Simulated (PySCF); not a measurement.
Geometries of 3 isomers of C4H9B, from PySCF 2.14.0, PBE0-D3(BJ)/def2-SVP geometry optimisation, gas phase. One conformer each, no zero-point energy, no frequencies.

Task: Which is lowest in electronic energy at this level?
A.
```xyz
14
angstrom
B      1.742   -1.057   -0.277
C      0.388   -0.320   -0.434
C      0.165    1.164   -0.038
C     -1.287    0.808    0.334
C     -0.903   -0.684    0.341
H      2.785   -0.475   -0.487
H      1.784   -2.236    0.003
H      0.203   -0.430   -1.528
H      0.763    1.447    0.843
H      0.323    1.928   -0.814
H     -1.982    1.041   -0.488
H     -1.695    1.235    1.263
H     -0.679   -1.051    1.356
H     -1.599   -1.394   -0.129
```
B.
```xyz
14
angstrom
B      1.897    0.334   -0.360
C      0.567   -0.369   -0.773
C     -0.618   -0.210    0.136
C     -1.108   -1.238    0.838
C     -1.202    1.168    0.225
H      1.931    1.204    0.481
H      2.925    0.039   -0.930
H      0.365    0.110   -1.760
H      0.756   -1.426   -1.027
H     -0.679   -2.241    0.758
H     -1.955   -1.111    1.517
H     -1.585    1.493   -0.758
H     -0.436    1.903    0.521
H     -2.027    1.218    0.949
```
C.
```xyz
14
angstrom
C     -1.564    1.260    0.376
C     -0.651    0.268    0.362
C     -1.046   -1.158    0.625
B      0.824    0.660    0.049
C      2.016   -0.351   -0.007
H     -2.628    1.079    0.577
H     -1.269    2.296    0.183
H     -0.824   -1.797   -0.247
H     -2.117   -1.263    0.856
H     -0.473   -1.581    1.467
H      1.056    1.841   -0.130
H      2.691   -0.144   -0.853
H      1.740   -1.416   -0.012
H      2.631   -0.170    0.897
```

Result: C. That is `CC(BC)=C`, 14.0 kcal/mol below the next.

| SMILES | atoms numbered as above | E (Eh) | relative (kcal/mol) | relative (kJ/mol) | dipole (D) |
| --- | --- | --- | --- | --- | --- |
| C=C(C)BC | [CH2:1]=[C:2]([CH3:3])[BH:4][CH3:5] | -182.30996 | 0.0 | 0.0 | 0.68 |
| BCC(=C)C | [BH2:1][CH2:2][C:3](=[CH2:4])[CH3:5] | -182.28761 | 14.0 | 58.7 | 0.67 |
| BC1CCC1 | [BH2:1][CH:2]1[CH2:3][CH2:4][CH2:5]1 | -182.28089 | 18.2 | 76.3 | 0.76 |

As drawn, the lowest has a C=C bond outside aromatic rings, which the highest lacks; the highest has a four-membered ring, which the lowest lacks.

Run times: 3 timed runs behind this (PBE0-D3(BJ)/def2-SVP geometry optimisation; inputs of 14 atoms) took 49 to 77 s of wall time each, on one thread of Arm Neoverse V1 or Arm Neoverse V2 (where recorded). Some hosts were shared with other jobs.
